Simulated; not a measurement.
All-electron atom: Cs4+ in [Kr] 4d10 5s2 5p3.

All-electron calculation, non-relativistic Kohn-Sham, exchange-only LDA, spin-polarised, spherical densities, point nucleus; open shells are filled with parallel spins first (spin-orbit coupling, left out, can overturn this in heavy ions); relativity is left out, which matters for an element this heavy. Program: a radial shooting solver on a logarithmic mesh with Libxc functionals.

Energy parts (eV):
total: -205217.95
kinetic: 205217.95
electron-nucleus: -484721.74
Hartree: 79025.75
exchange: -4739.91

Orbitals (lengths in bohr, moments of r in powers of bohr; <r^-3> diverges for s and p1/2):
orbital  occ.  eigenvalue (eV)  <r^-3>   <1/r>     <r^2>      <r>
1s up       1        -34238.49       -   54.42  0.001022  0.02765
1s down     1        -34238.31       -   54.42  0.001022  0.02765
2s up       1        -5265.121       -   12.52   0.01655   0.1188
2s down     1        -5265.020       -   12.52   0.01655   0.1188
2p up       3        -4966.193    5506   12.54   0.01239   0.1010
2p down     3        -4966.042    5506   12.54   0.01239   0.1010
3s up       1        -1125.568       -   4.596    0.1122   0.3137
3s down     1        -1125.393       -   4.596    0.1122   0.3137
3p up       3        -998.0858    1049   4.528    0.1067   0.3037
3p down     3        -997.8978    1049   4.528    0.1067   0.3037
3d up       5        -760.0260   172.6   4.405   0.08865   0.2741
3d down     5        -759.8524   172.6   4.405   0.08864   0.2741
4s up       1        -243.8741       -   1.913    0.5930   0.7249
4s down     1        -243.4700       -   1.914    0.5916   0.7242
4p up       3        -197.9635   216.1   1.816    0.6436   0.7522
4p down     3        -197.5113   216.6   1.818    0.6410   0.7509
4d up       5        -118.4251   28.30   1.594    0.8014   0.8303
4d down     5        -117.7798   28.54   1.601    0.7909   0.8256
5s up       1         -63.3239       -  0.7683     3.239    1.704
5s down     1         -59.8990       -  0.7760     3.215    1.695
5p up       3         -50.7376   34.51  0.6925     3.940    1.876
5p down     0         -47.1981   35.01  0.6945     3.969    1.879

The highest occupied level is 5p up at -50.738 eV. Summed over all electrons, <r^2> = 33.13 bohr^2, which gives a Langevin (diamagnetic) susceptibility term of -26.2 x 10^-6 cm^3/mol. The spin density at the nucleus is -1.806 e/bohr^3 (1s -0.258, 2s 0.038, 3s -0.026, 4s -0.201, 5s -1.359). Spin moment in Bohr magnetons: 3. Virial ratio -V/T = 2.00000. The electron density at the nucleus is 1.174e+05 e/bohr^3.

The run behind this took 0.45 s of wall time on one thread (processor not recorded).
